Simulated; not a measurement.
All-electron atom: Es4+ in [Rn] 5f9.

Method: scalar-relativistic Kohn-Sham, LDA (Slater exchange, VWN5 correlation), spin-polarised, spherical densities, finite nucleus; open shells are filled with parallel spins first (spin-orbit coupling, left out, can overturn this in heavy ions); Fermi nuclear charge, rms radius 5.85 fm (estimated from 0.836 A^(1/3) + 0.57 fm); computed with a radial shooting solver on a logarithmic mesh with Libxc functionals.

Energy parts (eV):
part                       energy
total                  -919070.43
kinetic                1116464.81
electron-nucleus      -2355488.22
Hartree                 334169.20
exchange-correlation    -14216.23

Orbitals (lengths in bohr, moments of r in powers of bohr; r(max) is where P^2 peaks):
orbital,occ.,eigenvalue (eV),r(max)
1s up,1,-138935.1,0.007072
1s down,1,-138935.1,0.007072
2s up,1,-26778.37,0.04300
2s down,1,-26778.33,0.04300
2p up,3,-21646.89,0.03757
2p down,3,-21646.84,0.03757
3s up,1,-6952.657,0.1224
3s down,1,-6951.929,0.1224
3p up,3,-5551.951,0.1270
3p down,3,-5551.189,0.1270
3d up,5,-4468.086,0.1042
3d down,5,-4467.463,0.1041
4s up,1,-1879.045,0.2714
4s down,1,-1878.510,0.2714
4p up,3,-1422.694,0.2937
4p down,3,-1422.195,0.2937
4d up,5,-1010.280,0.2962
4d down,5,-1009.730,0.2962
4f up,7,-590.3357,0.2533
4f down,7,-589.5729,0.2534
5s up,1,-468.2468,0.5530
5s down,1,-465.9880,0.5524
5p up,3,-321.8112,0.6186
5p down,3,-319.0494,0.6177
5d up,5,-180.9109,0.6902
5d down,5,-177.8045,0.6888
5f up,7,-51.8285,0.8352
5f down,2,-48.8566,0.8349
6s up,1,-104.0473,1.148
6s down,1,-101.4544,1.152
6p up,3,-67.7092,1.375
6p down,3,-65.8449,1.385

The highest occupied level is 5f down at -48.857 eV. The spin density at the nucleus is -18.68 e/bohr^3 (1s 0.02, 2s -4.90, 3s -20.55, 4s 14.52, 5s -71.79, 6s 64.02). Spin moment in Bohr magnetons: 5.

Run time: the run behind this took 2.3 s (wall time) on one thread (processor not recorded).
